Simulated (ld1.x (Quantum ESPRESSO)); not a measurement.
**Scattering properties, PAW potential for Lr**

ld1.x (Quantum ESPRESSO) 7.5 input, shortened:

```
&input
   title='Lr', zed=103., rel=1, dft='PZ', iswitch=3,
   config='[Rn] 5f13 6d1 7s2 7p1'
 /
 &inputp
   pseudotype=3, lpaw=.true., tm=.true., lloc=-1, rcloc=0.90,
   nlcc=.false.,
   which_augfun='BESSEL', rmatch_augfun=0.60
 /
8
6S  1  0   2.00   0.00  1.65  2.10  0.0
7S  2  0   2.00   0.00  1.65  2.10  0.0
6P  2  1   6.00   0.00  2.20  2.55  0.0
7P  3  1   1.00   0.00  2.20  2.55  0.0
6D  3  2   1.00   0.00  2.60  2.75  0.0
6D  3  2   0.00   2.70  2.60  2.75  0.0
5F  4  3  13.00   0.00  0.85  0.95  0.0
5F  4  3   0.00  -1.15  0.85  0.95  0.0
 &test
   configts(1)='5f13 6s2 6p6 6d1 7s2 7p1'
 /
```

The phase is arctan(r·u′/u) with u = r·R(r), unwrapped; energies in Ry, scanned from -8 to 5 Ry. A pole is an energy at which the radial function vanishes at the test radius. The pseudo phase is shifted by a multiple of π to meet the all-electron one at the reference energy, and phase errors are pseudo minus all-electron; the curves can meet again beyond the range given. Levels narrower than the energy grid can be missing from the lists of poles. n/a: not evaluated, since a narrow level or a reset projector energy made the automatic matching unsafe.

| channel | radius (bohr) | reference energy (Ry) | poles, all-electron | poles, pseudo | unbroken range about the reference energy with phases within 0.05 rad | phase error 1 Ry above the reference energy (rad) |
| --- | --- | --- | --- | --- | --- | --- |
| s | 2.99 | -0.55 | -5.74, 1.15 | -5.74, 1.18 | below 3.6 | +0.002 |
| p | 2.99 | -0.16 | -2.55, 3.09 | -2.55, 3.47 | below 0.6 | +0.057 |
| d | 2.99 | -0.32 | 0.32 | 0.32 | n/a | n/a |
| f | 2.99 | -1.45 | -1.42, 3.30 | -1.42, 3.23 | below 4.6 | -0.000 |

Note: ghost state, extra bound levels that the all-electron valence spectrum of the same l lacks: d at -32.5 eV (s, p not tested). A true bound ghost makes a file unfit for plane-wave use. Its overlap operator is not positive definite in a basis up to 400 Ry (lowest eigenvalue s -0.04, p -0.80), so the file is unfit for use: the generalised eigenproblem breaks down once the basis is large enough, and its test numbers describe a broken file.

Phases in the s channel:

```json
{"E (Ry)": "-8.00", "all-electron": "1.443", "pseudo": "1.444"}
{"E (Ry)": "-7.52", "all-electron": "1.438", "pseudo": "1.438"}
{"E (Ry)": "-7.04", "all-electron": "1.433", "pseudo": "1.433"}
{"E (Ry)": "-6.56", "all-electron": "1.426", "pseudo": "1.426"}
{"E (Ry)": "-6.08", "all-electron": "1.415", "pseudo": "1.415"}
{"E (Ry)": "-5.60", "all-electron": "-1.714", "pseudo": "-1.714"}
{"E (Ry)": "-5.12", "all-electron": "-1.733", "pseudo": "-1.733"}
{"E (Ry)": "-4.64", "all-electron": "-1.746", "pseudo": "-1.745"}
{"E (Ry)": "-4.16", "all-electron": "-1.760", "pseudo": "-1.759"}
{"E (Ry)": "-3.68", "all-electron": "-1.777", "pseudo": "-1.777"}
{"E (Ry)": "-3.20", "all-electron": "-1.800", "pseudo": "-1.800"}
{"E (Ry)": "-2.72", "all-electron": "-1.832", "pseudo": "-1.831"}
{"E (Ry)": "-2.24", "all-electron": "-1.881", "pseudo": "-1.880"}
{"E (Ry)": "-1.76", "all-electron": "-1.966", "pseudo": "-1.965"}
{"E (Ry)": "-1.28", "all-electron": "-2.156", "pseudo": "-2.155"}
{"E (Ry)": "-0.80", "all-electron": "-2.812", "pseudo": "-2.812"}
{"E (Ry)": "-0.32", "all-electron": "-4.079", "pseudo": "-4.079"}
{"E (Ry)": "0.16", "all-electron": "-4.487", "pseudo": "-4.486"}
{"E (Ry)": "0.64", "all-electron": "-4.631", "pseudo": "-4.629"}
{"E (Ry)": "1.12", "all-electron": "-4.708", "pseudo": "-4.705"}
{"E (Ry)": "1.60", "all-electron": "-4.764", "pseudo": "-4.759"}
{"E (Ry)": "2.08", "all-electron": "-4.812", "pseudo": "-4.806"}
{"E (Ry)": "2.56", "all-electron": "-4.865", "pseudo": "-4.854"}
{"E (Ry)": "3.04", "all-electron": "-4.935", "pseudo": "-4.915"}
{"E (Ry)": "3.52", "all-electron": "-5.052", "pseudo": "-5.010"}
{"E (Ry)": "4.00", "all-electron": "-5.324", "pseudo": "-5.202"}
{"E (Ry)": "4.48", "all-electron": "-6.238", "pseudo": "-5.793"}
{"E (Ry)": "4.96", "all-electron": "-7.240", "pseudo": "-7.000"}
```

Time and hardware: the calculation behind this needed 1.6 s (wall time) on one thread (processor not recorded).
